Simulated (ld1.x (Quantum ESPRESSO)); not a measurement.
# Logarithmic derivatives: helium, ultrasoft

ld1.x (Quantum ESPRESSO) 7.5 input, shortened:

```
&input
   title='He', zed=2., rel=1, dft='PBE', iswitch=3,
   config='1s0.5 2p-2'
 /
 &inputp
   pseudotype=3, tm=.true., lloc=-1, rcloc=0.40,
   nlcc=.false.
 /
4
1S  1  0   0.50   0.00  0.40  0.50  0.0
1S  1  0   0.00  -3.15  0.40  0.50  0.0
2P  2  1  -2.00  -0.05  0.40  0.45  0.0
2P  2  1  -2.00   1.50  0.40  0.45  0.0
 &test
   configts(1)='1s0.5'
 /
```

The phase is arctan(r·u′/u) with u = r·R(r), unwrapped; energies in Ry, scanned from -6 to 5 Ry. A pole is an energy at which the radial function vanishes at the test radius. The pseudo phase is shifted by a multiple of π to meet the all-electron one at the reference energy, and phase errors are pseudo minus all-electron; the curves can meet again beyond the range given. Levels narrower than the energy grid can be missing from the lists of poles.

Task: For each channel, where are the poles, and over which energies does the pseudopotential scatter like the atom?

Result:

```csv
channel,radius (bohr),reference energy (Ry),"poles, all-electron","poles, pseudo",unbroken range about the reference energy with phases within 0.05 rad,phase error 1 Ry above the reference energy (rad)
s,0.55,-3.84,none,none,the whole range,-0.000
p,0.55,-0.05,none,none,the whole range,+0.000
```

The ghost test of this file was not conclusive.

Phases in the s channel:

| E (Ry) | all-electron | pseudo |
| --- | --- | --- |
| -6.00 | 0.252 | 0.252 |
| -5.48 | 0.169 | 0.169 |
| -4.96 | 0.080 | 0.080 |
| -4.44 | -0.015 | -0.015 |
| -3.92 | -0.113 | -0.113 |
| -3.40 | -0.213 | -0.213 |
| -2.88 | -0.314 | -0.314 |
| -2.36 | -0.413 | -0.413 |
| -1.84 | -0.509 | -0.509 |
| -1.32 | -0.600 | -0.601 |
| -0.80 | -0.686 | -0.686 |
| -0.28 | -0.765 | -0.766 |
| 0.24 | -0.838 | -0.839 |
| 0.76 | -0.905 | -0.905 |
| 1.28 | -0.965 | -0.966 |
| 1.80 | -1.020 | -1.021 |
| 2.32 | -1.070 | -1.071 |
| 2.84 | -1.116 | -1.117 |
| 3.36 | -1.157 | -1.159 |
| 3.88 | -1.195 | -1.196 |
| 4.40 | -1.230 | -1.231 |
| 4.92 | -1.261 | -1.263 |

The calculation behind this took 2 s (wall time) on one thread (processor not recorded).
